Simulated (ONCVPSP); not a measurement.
# Building the ONCV potential for dysprosium (Dy) (PBE, scalar-relativistic).

The input file (ONCVPSP 4.0.1):

```
# ATOM AND REFERENCE CONFIGURATION
# atsym  z   nc   nv     iexc    psfile
  Dy 66.00    9    5        4      upf
#
#   n    l    f
    1    0    2.00
    2    0    2.00
    2    1    6.00
    3    0    2.00
    3    1    6.00
    3    2   10.00
    4    0    2.00
    4    1    6.00
    4    2   10.00
    4    3    9.00
    5    0    2.00
    5    1    6.00
    5    2    1.00
    6    0    2.00
#
# PSEUDOPOTENTIAL AND OPTIMIZATION
# lmax
    3
#
#   l,   rc,      ep,       ncon, nbas, qcut
    0    2.05    0.00    4    7    5.60
    1    0.55    0.00    4    7   12.50
    2    3.60    0.00    3    7    5.20
    3    1.35    0.00    4    8   13.30
#
# LOCAL POTENTIAL
# lloc, lpopt,  rc(5),   dvloc0
    4    5    0.55    1.00
#
# VANDERBILT-KLEINMAN-BYLANDER PROJECTORs
# l, nproj, debl
    0    2    0.50
    1    2    2.20
    2    3    2.50
    3    1    2.60
#
# MODEL CORE CHARGE
# icmod, fcfact, rcfact
    0    0.00    0.00
#
# LOG DERIVATIVE ANALYSIS
# epsh1, epsh2, depsh
   -3.00    5.00    0.02
#
# OUTPUT GRID
# rlmax, drl
    6.00    0.01
#
# TEST CONFIGURATIONS
# ncnf
    4
# nvcnf
#   n    l    f
    5
    4    3   10.00
    5    0    2.00
    5    1    6.00
    5    2    0.00
    6    0    2.00
#
    5
    4    3   10.00
    5    0    2.00
    5    1    6.00
    5    2    0.00
    6    0    1.00
#
    5
    4    3   10.00
    5    0    2.00
    5    1    6.00
    5    2    0.00
    6    0    0.00
#
    5
    4    3   10.00
    5    0    1.00
    5    1    6.00
    5    2    0.00
    6    0    2.00
#
```

Command:

```bash
oncvpsp.x < Dy.dat > Dy.out
```

Output (shortened: citation, most of the input echo, consistency checks and plot data are left out):

```
[... start of the log left out ...]
         0.00001     0.00027       18.06

Calculating optimized projector #   1

 for l=   3

    Fraction of norm inside rc  0.888548
    Optimizing pswf for qcut=  13.31 a_B^-1,  ecut=  88.51 Ha
    Residual kinetic energy error=  4.98D-06 Ha

    Energy error per electron        Cutoff
         Ha          eV             Ha
         0.01000     0.27211       65.16
         0.00100     0.02721       73.63
         0.00010     0.00272       80.24
         0.00001     0.00027       87.03

Construct Vanderbilt / Kleinmman-Bylander projectors

B matrix Hermiticity error, ll=   0
   1   2    1.5702E-04

  Orthonormal projector coefficients  3.1007E+01  1.5558E+00

B matrix Hermiticity error, ll=   1
   1   2    2.4734E-04

  Orthonormal projector coefficients -2.6796E+03  4.1652E+01

B matrix Hermiticity error, ll=   2
   1   2   -8.7595E-05
   1   3   -2.1186E-04
   2   3   -1.0655E-04

  Orthonormal projector coefficients -9.3176E+00  5.3802E+00 -1.5196E-01
oncvpsp: lschvkbb ERROR   2   1 100
```

The run stopped because the bound-state solver with the separable projectors failed.

The run took about 2.3 s on one core of a shared server CPU.
